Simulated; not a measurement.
The numbers below are computed, except where a source is named.
Q: Valence configurations of neutral curium (all share [Rn]). Code: a radial shooting solver on a logarithmic mesh with Libxc functionals. Model: Dirac Kohn-Sham, PBE, spin-unpolarised, spherical densities, finite nucleus; open shells fill j = l - 1/2 first; Fermi nuclear charge, rms radius 5.8153 fm. Order these by energy: 5f7 6d2 7s1; 5f7 7s2 7p1; 5f8 7s2; 5f7.5 6d0.5 7s2; 5f7 6d3; 5f6 6d2 7s2; 5f7 6d1 7s2; 5f6 6d2 7p2; 5f7 6d1 7p2; 5f6.5 6d1 7s2 7p0.5.

A: From the lowest, in eV above it: 5f8 7s2 0.000; 5f7.5 6d0.5 7s2 0.721; 5f7 6d1 7s2 2.055; 5f7 7s2 7p1 3.086; 5f7 6d2 7s1 4.337; 5f6.5 6d1 7s2 7p0.5 4.639; 5f6 6d2 7s2 6.664; 5f7 6d3 6.752; 5f7 6d1 7p2 8.030; 5f6 6d2 7p2 13.127. NIST lists [Rn] 5f7 6d1 7s2 as the ground configuration; this level of theory puts 5f8 7s2 lower, by 2.055 eV. The energies are those of spherical spin-averaged densities, not of single terms.

Time and hardware: 10 timed runs behind this took 0.2 to 0.23 s of wall time each (median 0.22 s), on one thread of AMD EPYC 7R43. The hosts were shared, so the times are rough.
